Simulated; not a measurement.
Species: Sb+. Configuration: [Kr] 4d9.75 5s2 5p2.25 (fractional occupations, a model configuration). All-electron calculation, Dirac Kohn-Sham, AM05, spin-unpolarised, spherical densities, finite nucleus; open shells are shared between the two j in proportion to 2j + 1; Fermi nuclear charge, rms radius 4.6802 fm. Program: a radial shooting solver on a logarithmic mesh with Libxc functionals.

Spin-orbit splittings of the eigenvalues, e(l+1/2) - e(l-1/2), with zeta = 2 splitting/(2l+1) and mean radii in bohr:

| shell | occ. | splitting (eV) | zeta (eV) | <r> j=l-1/2 | <r> j=l+1/2 |
|---|---|---|---|---|---|
| 2p | 6 | 251.4 | 167.6 | 0.1033 | 0.1088 |
| 3p | 6 | 46.39 | 30.93 | 0.3211 | 0.3325 |
| 3d | 10 | 9.654 | 3.861 | 0.3034 | 0.3070 |
| 4p | 6 | 8.674 | 5.783 | 0.8310 | 0.8602 |
| 4d | 9.75 | 1.267 | 0.5068 | 1.015 | 1.028 |
| 5p | 2.25 | 0.7866 | 0.5244 | 2.553 | 2.653 |

The calculation behind this took 0.18 s on one thread (processor not recorded).
